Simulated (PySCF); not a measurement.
From one molecule to another.

First species: C₇H₇OPS.
Numbering: `[CH3:1][S:2][c:3]1[cH:4][cH:5][c:6]([CH:7]=[O:8])[p:9][cH:10]1` (hydrogens: H11, H12, H13 on C1; H14 on C4; H15 on C5; H16 on C7; H17 on C10)

Geometry (GFN2-xTB, Å), atoms numbered from 1 in this order:
```
atom  x, y, z in Å
C1     3.265    0.560   -0.091
S2     2.409   -0.894   -0.763
C3     0.699   -0.630   -0.418
C4     0.235    0.495    0.264
C5    -1.104    0.691    0.524
C6    -2.113   -0.187    0.146
C7    -3.507    0.086    0.449
O8    -4.408   -0.656    0.134
P9    -1.861   -1.695   -0.720
C10   -0.141   -1.633   -0.880
H11    4.314    0.407   -0.325
H12    3.132    0.608    0.985
H13    2.909    1.462   -0.579
H14    0.933    1.242    0.605
H15   -1.393    1.588    1.058
H16   -3.704    1.030    0.996
H17    0.327   -2.462   -1.395
```

Second species: C6H8F3P.
InChI=1S/C6H8F3P/c1-5-3-2-4-10(5)6(7,8)9/h3H,2,4H2,1H3

Levels: PBE0/pcSseg-1 for HOMO energy, LUMO energy and HOMO–LUMO gap. Geometries: GFN2-xTB. All species are isolated and taken at one optimised geometry, non-relativistic unless stated. Electronic properties by PySCF.

The conformers computed, where there is a choice (atom-mapped SMILES and torsion angles):
- `[CH3:1][S:2][c:3]1[cH:4][cH:5][c:6]([CH:7]=[O:8])[p:9][cH:10]1`: C1–S2–C3–C4 -1°, C5–C6–C7–O8 180°

The conformers of `CC1=CCCP1C(F)(F)F` aren't listed.

Values for the first species:

```
HOMO energy   : -6.74 eV
LUMO energy   : -2.42 eV
HOMO–LUMO gap : 4.32 eV
```

Question: Estimate the same properties for the second species, and the change in each.

Answer: 
| property | first | second | second less first |
| --- | --- | --- | --- |
| HOMO energy | -6.74 eV | -7.06 eV | -0.32 eV |
| LUMO energy | -2.42 eV | -0.32 eV | +2.10 eV |
| HOMO–LUMO gap | 4.32 eV | 6.74 eV | +2.42 eV |

Of two timed runs behind this (PBE0/pcSseg-1 NMR shielding; inputs of 17 to 18 atoms), the shorter took 49 s of wall time and the longer 2.9 min, on one thread (processor not recorded).
